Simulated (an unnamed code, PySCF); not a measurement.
CH3O (SMILES C[O]), doublet, geometry from GFN2-xTB, with bond 5-1 at 1.8 times its length. Base run: CASSCF(5,5)/cc-pVDZ (PySCF).

The PySCF input:
```python
from pyscf import gto, scf, mcscf
import numpy

mol = gto.Mole()
mol.atom = '''
    C     0.00737565   -0.54258092   -0.03551608
    O    -0.02399647    0.76721111    0.02617374
    H     1.05649778   -0.91275134    0.04462160
    H    -0.43522191   -0.98812215    0.88627883
    H    -0.85830490   -1.33232912   -1.64053610
'''
mol.basis = 'cc-pvdz'
mol.spin = 1
mol.verbose = 4
mol.build()

mf = scf.ROHF(mol)
mf.kernel()
mc = mcscf.CASSCF(mf, 5, 5)
mc.fix_spin_(ss=0.75)
mc.kernel()
occ = numpy.linalg.eigvalsh(mc.fcisolver.make_rdm1(mc.ci, mc.ncas, mc.nelecas))[::-1]
ss = mc.fcisolver.spin_square(mc.ci, mc.ncas, mc.nelecas)[0]
print('natural occupations', occ.round(4), ' <S^2>', round(ss, 4))
```

Programs used: unnamed code, PySCF; a row that names a program was run with it.

The base run was repeated with changes; each row names its change, and settings that it needs were set with it.

```csv
change,ΔE vs base (mEh),natural occupations,<S^2> of the state
base,0.000,1.98 1.82 1.00 0.18 0.02,0.75
solver = newton,0.000,1.98 1.82 1.00 0.18 0.02,0.75
fix_spin_ = off,0.000,1.98 1.82 1.00 0.18 0.02,0.75
orbitals = fixed (CASCI),?,?,0.75
"active space = 5 electrons, 6 orbitals",?,?,0.75
correction = SC-NEVPT2,-264.6,1.98 1.82 1.00 0.18 0.02,0.75
"code = unnamed; correction = SC-NEVPT2, all electrons",-261.4,-,-
"active space = 5 electrons, 4 orbitals",18.104,2.00 1.82 1.00 0.18,0.75
"active space = 3 electrons, 5 orbitals",16.416,1.82 1.00 0.17 0.00 0.00,0.75
"active space = 5 electrons, 7 orbitals",-11.157,1.98 1.84 1.00 0.16 0.01 0.00 0.00,0.75
state_average = 2 states,?,-,-
```

Complete the blanks.


- orbitals = fixed (CASCI), ΔE vs base (mEh): 40.237
- orbitals = fixed (CASCI), natural occupations: 2.00 1.87 1.00 0.13 0.00
- active space = 5 electrons, 6 orbitals, ΔE vs base (mEh): -6.589
- active space = 5 electrons, 6 orbitals, natural occupations: 1.98 1.84 1.00 0.16 0.01 0.00
- state_average = 2 states, ΔE vs base (mEh): 19.537

Active orbitals are taken around the Fermi level unless the row says otherwise; CASSCF can end in different local minima, and two programs can end on different orbitals. State-averaged rows give the lowest state.

Open shells are given as the SCF converged; they aren't shown to be the lowest states, and a large step between rows can be another state.
